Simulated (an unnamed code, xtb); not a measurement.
One start relaxed at several levels (xtb for GFN2-xTB, else the unnamed code in def2-TZVP; the unnamed code runs restricted): Cu2F2, start arrangement: both ligands on one centre, atom Cu1.

```xyz
4

Cu    -0.0579    -0.1228    -0.1293
Cu     0.7579     1.6065     1.6910
F     -0.4364     0.4623    -1.8861
F     -0.2636    -1.9460     0.3244
```
Charge 0, spin multiplicity 1.

The start has about C2v symmetry, which a relaxation tends to keep; saddle points are then followed down their imaginary modes, and whether a run stops on one can hang on numerical noise. Bonds are judged by distance (1.2 times the sum of covalent radii, 1.32 for bridging hydrogen, 1.5 where pieces are held stiffly; atoms across a flat four-ring of two O, N, S or halogen bridges, and doubly bridged s-block atoms, are not joined).

```csv
level,first stationary point,lowering from it (kcal/mol),final structure,point group,Cu–Cu bonds (Å),Cu–F bonds (Å),lowest mode (cm⁻¹),"rough cost (core-s, shared machine)"
GFN2-xTB,"first-order saddle, 50i cm⁻¹",2.6,"planar, 4 bonds (1 Cu with 2 neighbours, 1 Cu with 3 neighbours, 1 F with 1 neighbour, 1 F with 2 neighbours)",Cs,2.331,1.663 to 1.954,99,-
B3LYP (VWN5)-D3(BJ),"first-order saddle, 120i cm⁻¹",8.2,"planar, 4 bonds (1 Cu with 2 neighbours, 1 Cu with 3 neighbours, 1 F with 1 neighbour, 1 F with 2 neighbours)",Cs,2.452,1.753 to 1.932,91,400
```

B3LYP (VWN5)-D3(BJ): Another start of this set ends 1.36 kcal/mol lower at this level (planar, 4 bonds (2 Cu with 2 neighbours, 2 F with 2 neighbours); D2h).
